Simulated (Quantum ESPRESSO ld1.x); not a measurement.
All-electron atom: Fm XIV in [Hg] 5f5 6p2. All-electron calculation, Dirac Kohn-Sham, PBEsol, spin-unpolarised, spherical densities, point nucleus; open shells are shared between the two j in proportion to 2j + 1. Program: ld1.x of Quantum ESPRESSO 7.5.

Radial electron density D(r) = 4 pi r^2 rho(r):

```
   r/bohr * D(r) (the largest magnitude, 195, reaches the edge; | marks zero)
 0.001805 |                   *
 0.002407 |                          *
 0.003211 |                                *
 0.004249 |                                       *
 0.005667 |                                            *
 0.007498 |                                             *
     0.01 |                                           *
  0.01334 |                                        *
  0.01765 |                                       *
  0.02354 |                                             *
  0.03114 |                                                     *
  0.04154 |                                                      *
   0.0554 |                                               *
   0.0733 |                                              *
  0.09777 |                                                      *
   0.1304 |                                                *
   0.1725 |                                   *
   0.2301 |                                       *
   0.3045 |                                   *
   0.4061 |                   *
   0.5416 |             *
   0.7166 |           *
   0.9558 |     *
    1.275 | *
    1.687 |*
     2.25 *
    2.977 *
```

D(r) has 4 maxima, at r = 0.00738, 0.0371, 0.105, 0.255 bohr, and minima at 0.0160, 0.0650, 0.184 bohr, inside which lie 2.13, 10.73, 30.30 electrons.

The calculation behind this needed 1.4 s on one thread (processor not recorded).
